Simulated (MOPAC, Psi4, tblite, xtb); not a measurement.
Dimer C3H6O ··· H3B (SMILES CC(C)=O and B), singlet at R = 2.89 Å between the centres of mass, closest contact 1.86 Å (lowest of the rigid-body minima from ten starts at GFN2-xTB). Geometry in Å and degrees:

```
C
O 1 1.2087
C 1 1.5130 2 121.81
H 3 1.0873 1 110.07 2 -1.99
H 3 1.0928 4 109.87 1 121.69
H 3 1.0930 4 109.67 5 117.17
C 1 1.5130 2 121.79 3 -179.90
H 7 1.0873 1 110.06 2 -3.13
H 7 1.0926 8 109.94 1 121.88
H 7 1.0932 8 109.59 9 117.17
B 2 1.8639 1 130.02 3 -0.79
H 11 1.1893 2 90.62 1 60.81
H 11 1.1893 12 120.00 2 91.06
H 11 1.1893 12 120.00 13 -179.98
```

Computed with: GFN2-xTB (tblite); SAPT0/jun-cc-pVDZ, frozen core (Psi4); BLYP/def2-TZVP, counterpoise-corrected (Psi4); BLYP-D3(BJ)/def2-TZVP, counterpoise-corrected (Psi4); PBE/def2-TZVP, counterpoise-corrected (Psi4); PBE-D3(BJ)/def2-TZVP, counterpoise-corrected (Psi4); HF/aug-cc-pVDZ, counterpoise-corrected (Psi4); MP2/aug-cc-pVDZ = Psi4 with DF-MP2/aug-cc-pVDZ, frozen core, counterpoise-corrected; SCS-MP2/aug-cc-pVDZ = DF-SCS-MP2/aug-cc-pVDZ, frozen core, counterpoise-corrected run with Psi4; AM1, restricted, heats of formation (MOPAC); PM6, restricted, heats of formation (MOPAC); GFN1-xTB (xtb).

Problem. What interaction energy does each level give?

Solution. 
```csv
method,E_int / kJ/mol
PM6,-75.34
PBE-D3(BJ)/def2-TZVP,-54.37
AM1,-51.39
PBE/def2-TZVP,-47.47
GFN1-xTB,-44.15
BLYP-D3(BJ)/def2-TZVP,-39.60
GFN2-xTB,-39.32
SAPT0/jun-cc-pVDZ,-30.77
MP2/aug-cc-pVDZ,-28.79
BLYP/def2-TZVP,-25.86
SCS-MP2/aug-cc-pVDZ,-19.35
HF/aug-cc-pVDZ,6.22
```
